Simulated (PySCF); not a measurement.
C₆H₁₈Al₂, charge +1, quartet, at a GFN2-xTB geometry of the parent state (such geometries of metal compounds can be far from the true shape) (a state made from the parent by changing its charge; the spin is typed, not shown lowest).

Here is a job for PySCF.
```python
from pyscf import gto, scf, dft

mol = gto.Mole()
mol.atom = '''
    Al    1.30599286   -0.08017043    0.01531952
    Al   -1.30736657    0.08023569    0.00588035
    C     0.00057268    1.71120232   -0.42557750
    H     0.86744926    2.19976684    0.04693203
    H    -0.82879450    2.41348977   -0.24263671
    H     0.18047921    1.76550910   -1.50893771
    C     1.89649840    0.01391851    1.91168288
    H     1.99810478   -0.96473637    2.39113939
    H     1.23044911    0.59948281    2.55325096
    H     2.88311713    0.48529869    1.98551552
    C     2.64066906   -0.01671190   -1.46120642
    H     3.37124156   -0.82816706   -1.36730248
    H     3.23062863    0.90714505   -1.45569230
    H     2.22105639   -0.10462188   -2.46943529
    C     0.00123207   -1.70726679   -0.44013061
    H    -0.86805000   -2.19964010    0.02397886
    H     0.82957574   -2.41122777   -0.25911420
    H    -0.17327223   -1.75234429   -1.52479733
    C    -1.90585777   -0.03170777    1.89851792
    H    -2.87645765   -0.53576786    1.96889671
    H    -2.04230282    0.94360784    2.37617745
    H    -1.22317578   -0.59380582    2.54360432
    C    -2.63190575    0.03050754   -1.48011790
    H    -3.22091924   -0.89390715   -1.48852803
    H    -2.20460380    0.12908879   -2.48414934
    H    -3.36391944    0.84032987   -1.38351006
'''
mol.basis = 'sto-3g'
mol.charge = 1
mol.spin = 3
mol.verbose = 4
mol.build()

mf = dft.UKS(mol)
mf.xc = 'r2scan'
mf.kernel()
```

Task: What does this run give for the nuclear repulsion energy, <S^2>, Mulliken (on the basis functions themselves) charges in atom order, total energy?

Result: 
```json
{
 "nuclear_repulsion_energy": "535.6568 Eh",
 "<S^2>": "3.763",
 "Mulliken (on the basis functions themselves) charges in atom order": "Al1 0.73, Al2 0.91, C3 -0.36, H4 0.12, H5 0.10, H6 0.11, C7 -0.39, H8 0.10, H9 0.10, H10 0.10, C11 -0.40, H12 0.10, H13 0.10, H14 0.10, C15 -0.43, H16 0.11, H17 0.11, H18 0.10, C19 -0.43, H20 0.09, H21 0.09, H22 0.08, C23 -0.43, H24 0.09, H25 0.09, H26 0.09",
 "total_energy": "-1430.012480 Ry"
}
```

These values belong to the state on which the SCF converged, which isn't shown to be the lowest.
